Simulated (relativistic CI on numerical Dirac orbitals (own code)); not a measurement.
**Crystal-field levels of Hs6+, 6d2**

Calculated by Dirac-Coulomb-Breit CI, separate exchange-only KLI orbitals for each configuration, QED by a radiative potential, valence Slater integrals scaled by 0.9, one configuration in a parametric crystal field (own radial code). With so little scaling, terms lie 10 to 35 % too far apart, which can change the order of excited levels.

Field parameters in Wybourne normalisation: Oh B⁴₀ = 21Dq, B⁴₄ = √(5/14) B⁴₀. The field is a parameter set, without covalency.

S is read from ⟨S²⟩ = S(S + 1).

Levels (cm⁻¹, degeneracy): 0 (2), 1197 (3), 14287 (1), 15582 (3), 21934 (3), 23954 (2), 36462 (1), 38749 (1), 39281 (3), 41181 (3), 42433 (2), 47158 (3).

Which field gives this pattern?
A. Oh, 10Dq = 29000 cm⁻¹
B. Oh, 10Dq = 20100 cm⁻¹
C. Oh, 10Dq = 37950 cm⁻¹
D. Oh, 10Dq = 11150 cm⁻¹

A. Oh, 10Dq = 29000 cm⁻¹, ground level with S = 0.92.
